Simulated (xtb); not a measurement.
xtb input (GFN-FF):

```bash
xtb mol.xyz --gfnff --opt tight --chrg 0 --uhf 0
```
mol.xyz:
```
3

Mg     0.00000000     0.00000000     0.00000000
Cl    -0.00000000    -0.00000000    -2.17569806
Cl     0.00000000     0.00000000     2.17569806
```

Output:

```
           -------------------------------------------------
          |                Calculation Setup                |
           -------------------------------------------------

          ==================== Thresholds ====================
          CN  :   150.00000
          rep :   500.00000
          disp:  2500.00000
          HB1 :   250.00000
          HB2 :   450.00000

          Pauling EN used:
          Z :12  EN :  1.31
          Z :17  EN :  3.16
          electric field strengths (au): 0.000

           -------------------------------------------------
          |           Force Field Initialization            |
           -------------------------------------------------

          distances ...
          ----------------------------------------
          generating topology and atomic info file ...
          pair mat ...
          computing topology distances matrix with Floyd-Warshall algo ...
          making topology EEQ charges ...
          #fragments for EEQ constrain: 1
          ----------------------------------------
          generating topology and atomic info file ...
          pair mat ...
          computing topology distances matrix with Floyd-Warshall algo ...
          making topology EEQ charges ...
          #fragments for EEQ constrain: 1
          rings ...
          # BATM   0
          # H in HB   0
          doing iterative Hueckel for 2 subsystem(s) ...

  atom   neighbors  erfCN metchar sp-hybrid imet pi  qest     coordinates
    1  Mg      2    1.92   0.01         1    1    0   0.087    0.000000    0.000000    0.000000
    2  Cl      1    0.98   0.00         0    0    0  -0.044   -0.000000   -0.000000   -4.111473
    3  Cl      1    0.98   0.00         0    0    0  -0.044    0.000000    0.000000    4.111473

          #atoms :   3
          #bonds :   2
          #angl  :   1
          #tors  :   0
          #nmol  :   1
          #optfrag :   1
           -------------------------------------------------
          |                   G F N - F F                   |
          |          A general generic force-field          |
          |                  Version 1.0.3                  |
           -------------------------------------------------
          Number of HB bonds (bound hydrogen)     0
          Number of HB bonds (unbound hydrogen)   0
          Number of XB bonds                      0

 E+G (total)                   0 d,  0 h,  0 min,  0.000 sec
 distance/D3 list               ...        0 min,  0.000 sec (  1.459%)
[...]
     iter. time                 ...        0 min,  0.000 sec
 * total energy  :    -0.0751131 Eh     change       -0.9266637E-10 Eh
   gradient norm :     0.0000000 Eh/α   predicted    -0.6195367E-10 ( -33.14%)
   displ. norm   :     0.0000002 α      lambda        0.1712539E-08
   maximum displ.:     0.0000002 α      in ANC's #3, #2, #1, ...

   *** GEOMETRY OPTIMIZATION CONVERGED AFTER 6 ITERATIONS ***

------------------------------------------------------------------------
 total energy gain   :        -0.0040772 Eh       -2.5585 kcal/mol
 total RMSD          :         0.2185265 a0        0.1156 Å
 total power (kW/mol):        -1.7841061 (step)********** (real)
------------------------------------------------------------------------

 ANCopt (total)                0 d,  0 h,  0 min,  0.001 sec
 optimizer setup                ...        0 min,  0.000 sec (  9.797%)
 model hessian                  ...        0 min,  0.000 sec (  2.283%)
 ANC generation                 ...        0 min,  0.000 sec ( 13.179%)
 coordinate transformation      ...        0 min,  0.000 sec (  2.729%)
 single point calculation       ...        0 min,  0.000 sec ( 14.783%)
 optimization log               ...        0 min,  0.000 sec ( 13.424%)
 hessian update                 ...        0 min,  0.000 sec (  1.343%)
 rational function              ...        0 min,  0.000 sec ( 18.970%)

================
 final structure:
================
3
 xtb: 6.7.1
Mg           0.00000000000000        0.00000000000000       -0.00000000000000
Cl          -0.00000000000000       -0.00000000000000       -2.31732663258547
Cl          -0.00000000000000        0.00000000000000        2.31732663258547

 Bond Distances (Angstroems)
 ---------------------------
Mg1-Cl2=2.3173       Mg1-Cl3=2.3173       Cl2-Mg1=2.3173       Cl3-Mg1=2.3173
 Cl Mg Rav=2.3173 sigma=0.0000  Rmin=2.3173  Rmax=2.3173     2

 selected bond angles (degree)
 --------------------
Cl3-Mg1-Cl2=180.00

 selected dihedral angles (degree)
 ---------------------------------

           -------------------------------------------------
          |                Final Singlepoint                |
           -------------------------------------------------
         :::::::::::::::::::::::::::::::::::::::::::::::::::::
         ::                     SUMMARY                     ::
         :::::::::::::::::::::::::::::::::::::::::::::::::::::
         :: total energy              -0.075113125155 Eh    ::
         :: gradient norm              0.000000008926 Eh/a0 ::
         ::.................................................::
         :: bond energy               -0.071454081614 Eh    ::
         :: angle energy               0.000000000000 Eh    ::
         :: torsion energy             0.000000000000 Eh    ::
         :: repulsion energy           0.002551263011 Eh    ::
         :: electrostat energy        -0.005111754605 Eh    ::
         :: dispersion energy         -0.001098551946 Eh    ::
         :: HB energy                  0.000000000000 Eh    ::
         :: XB energy                  0.000000000000 Eh    ::
         :: bonded atm energy          0.000000000000 Eh    ::
         :: external energy            0.000000000000 Eh    ::
         :: add. restraining           0.000000000000 Eh    ::
         :: total charge              -0.000000000000 e     ::
         :::::::::::::::::::::::::::::::::::::::::::::::::::::

           -------------------------------------------------
          |                Property Printout                |
           -------------------------------------------------

molecular dipole:
                 x           y           z       tot (Debye)
 q only:        0.000       0.000       0.000       0.000
           -------------------------------------------------
          |                Geometry Summary                 |
           -------------------------------------------------

      molecular mass/u    :       95.2109268
   center of mass at/Å    :       -0.0000000       0.0000000       0.0000000
  moments of inertia/u·Å² :        0.9969000E-32   0.3807648E+03   0.3807648E+03
rotational constants/cm⁻¹ :        0.1691005E+34   0.4427308E-01   0.4427308E-01

 * 2 selected distances

     #   Z          #   Z                                           value/Å
     1  12 Mg       2  17 Cl                                      2.3173268 (max)
     1  12 Mg       3  17 Cl                                      2.3173268

 * 1 distinct bonds (by element types)

   Z      Z             #   av. dist./Å        max./Å        min./Å
  12 Mg  17 Cl          2     2.3173268     2.3173268     2.3173268

optimized geometry written to: xtbopt.xyz

           -------------------------------------------------
          | TOTAL ENERGY               -0.075113125155 Eh   |
          | GRADIENT NORM               0.000000008926 Eh/α |
           -------------------------------------------------
########################################################################
[WARNING] Runtime exception occurred
-1- gfnff_setup: Could not read topology file.
########################################################################

------------------------------------------------------------------------
------------------------------------------------------------------------
 total:
 SCF:
 ANC optimizer:
Note: The following floating-point exceptions are signalling: IEEE_UNDERFLOW_FLAG IEEE_DENORMAL
normal termination of xtb
```
